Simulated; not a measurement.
Reaction (redistribution): `CO[SiH](F)[Se]C` + `BC#C` → `C#C[SiH](F)OC` + `B[Se]C`

Computed with an electronic-structure code on PBE0-D4/def2-TZVP structures; ΔE is electronic, products minus reactants. CCSD(T)/CBS is the MP2 limit (def2-TZVPP, def2-QZVPP) plus CCSD(T) − MP2 in def2-TZVPP, frozen cores. DFT in def2-TZVPP. B3LYP here is the variant with VWN-RPA as its local correlation; programs differ in this. For Se outer-core shells are correlated without core-valence functions, which leaves a few kJ/mol of doubt a bond. Scalar relativity is left out up to krypton. Each species was taken in one conformer, which may not be the lowest.

```tsv
level	ΔE (kcal/mol)	difference from CCSD(T)/CBS
PBE-D4	-5.4	1.7
r2SCAN-D4	-5.6	1.5
PBE0-D4	-5.2	1.9
ωB97X-V	-5.9	1.2
B2PLYP	-6.7	0.4
PBE	-5.9	1.2
PBE0	-5.7	1.4
B3LYP	-5.7	1.4
MP2/def2-TZVPP	-8.1	-1.0
SCS-MP2/def2-TZVPP	-8.0	-0.9
CCSD/def2-TZVPP	-7.8	-0.7
HF/def2-QZVPP	-4.7	2.4
SCS-MP2/def2-QZVPP	-7.3	-0.2
HF/CBS(def2)	-4.7	2.4
MP2/CBS(def2)	-6.9	0.2
CCSD/CBS(def2)	-6.6	0.5
CCSD(T)/CBS	-7.1	0
```

Largest T1 diagnostic among the species: 0.014.

The D4 term adds +0.9 kcal/mol with B3LYP and +0.5 kcal/mol with PBE0; it sums over pairs of atoms, weighted by their polarisabilities, and B3LYP, whose exchange is more repulsive, gets the larger term. In def2-TZVPP, CCSD(T) changes the Hartree–Fock value by −3.4 kcal/mol (the triples alone add −0.4 kcal/mol) and MP2 changes it by −3.3 kcal/mol.

CCSD(T)/CBS has its own doubt, a few kJ/mol and more with outer-core shells, so smaller differences from it don't rank the levels.

Wall-clock times of runs on species here (6 to 13 atoms): PBE-D4/def2-TZVPP single point (4 runs), 2.6 to 12 s each on 2 to 4 threads, plus one NVIDIA H100 GPU for one of the runs; PBE0-D4/def2-TZVP vibrational analysis (2 runs), 3.2 to 3.3 min each on 2 to 4 threads. They ran on AMD EPYC 7R13 or Arm Neoverse V1 (where recorded). Some hosts and some GPUs were shared, and the program was a development build.
